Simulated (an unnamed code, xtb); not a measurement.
C8H7O+: 6 structures ranked

6 gas-phase structures of C8H7O+, from a drawn sample of its isomers (lower ones may exist). Each was relaxed with GFN2-xTB:

A. `Cc1cccc(C#[O+])c1`, a singlet
B. `C#Cc1cccc(C)[o+]1`, a singlet
C. `CC#Cc1cccc[o+]1`, a singlet
D. `Cc1ccc(C#[O+])cc1`, a singlet
E. `[O+]#CCc1ccccc1`, a singlet
F. `CC#Cc1cc[o+]cc1`, a singlet

**Question.** Estimate their order in r2SCAN-D4/def2-SVP energy at these geometries, lowest first.

**Answer.** Calculated order at r2SCAN-D4/def2-SVP: D (0.000), A (0.111), E (0.741), F (1.613), C (1.648), B (1.827) eV. Less than 1 kcal/mol parts F and C, so the order within that pair means little.

Energies above the lowest of each column, in eV; the last columns are at B3LYP/def2-SVP geometries and were run for some of them only (a dash: not run or not comparable):

| structure | GFN2-xTB | HF/STO-3G | r2SCAN-D4/def2-SVP | B3LYP/def2-SVP | CCSD(T)/def2-SVP + ΔMP2/def2-TZVPP |
| --- | --- | --- | --- | --- | --- |
| D | 0.000 | 0.000 | 0.000 | 0.000 | 0.000 |
| A | 0.137 | 0.090 | 0.111 | 0.098 | 0.059 |
| E | 0.576 | 1.093 | 0.741 | 0.664 | 0.476 |
| F | 0.715 | 1.179 | 1.613 | – | – |
| C | 0.736 | 1.174 | 1.648 | – | – |
| B | 0.905 | 1.186 | 1.827 | – | – |

Every level run on D puts it lowest or level with the lowest. Flexible structures stand in one conformer each, not always the lowest. Frequencies (GFN2-xTB) were run for A, D, E alone. ΔMP2 is the change of the MP2 energy from the smaller to the larger basis.

Over these structures GFN2-xTB departs from r2SCAN-D4/def2-SVP by 0.432 eV on average once a common shift is removed. The r2SCAN-D4/def2-SVP energy: about 2.4 s on a shared host (unnamed code).

Hardware for the timed runs behind this: 4 threads of Arm Neoverse V1. The machines were shared, and the unnamed code was a development build.
